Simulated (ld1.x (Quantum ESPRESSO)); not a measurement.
Building the ultrasoft potential for Yb (PBEsol, scalar-relativistic).

Yb (Z = 70), ultrasoft, made with ld1.x (Quantum ESPRESSO) 7.5 (PBEsol, scalar-relativistic). Core [Kr] 4d10 5s2, reference 4f14 5p6 5d0 6s2 6p0. Waves: 6s (bound): rcut 2.90, rcutus 3.60 bohr; 6s channel at 0.3 Ry: rcut 2.90, rcutus 3.60 bohr; 5p (bound): rcut 2.20, rcutus 2.35 bohr; 6p (bound, empty): rcut 2.20, rcutus 2.35 bohr; 5d (bound, empty): rcut 2.45, rcutus 2.80 bohr; 5d channel at 3.9 Ry: rcut 2.45, rcutus 2.80 bohr; 4f (bound): rcut 1.10, rcutus 1.40 bohr; 4f channel at 0.55 Ry: rcut 1.10, rcutus 1.40 bohr. Local part: all-electron potential smoothed inside 3.50 bohr (lloc = -1). Core correction: a·sin(br)/r model core inside 0.95 bohr. Augmentation charge: PSQ, radius 0.90 bohr.

All-electron outer shells of the reference configuration (PBEsol, scalar-relativistic, ld1.x):

```csv
shell,level (eV),outermost node (bohr),outermost maximum (bohr)
4d,-177.80,0.24,0.49
5s,-54.97,0.58,1.07
5p,-27.46,0.62,1.24
6s,-3.94,1.46,3.28
4f,-3.06,–,0.49
6p,-1.08,1.81,4.66
5d,-0.68,0.70,2.12
```

Question: Does this generation succeed?

Answer: No. ld1.x (Quantum ESPRESSO) 7.5 stopped with "run_pseudo: Errors in PS-KS equation": the pseudo-atom solver did not find the valence states with the expected number of nodes, which is the usual sign of a ghost state. Before that it printed "Warning: n=1, l=0 expected 0 nodes, found 1".

Time and hardware: the run behind this lasted 0.68 s of wall time on one thread (processor not recorded).
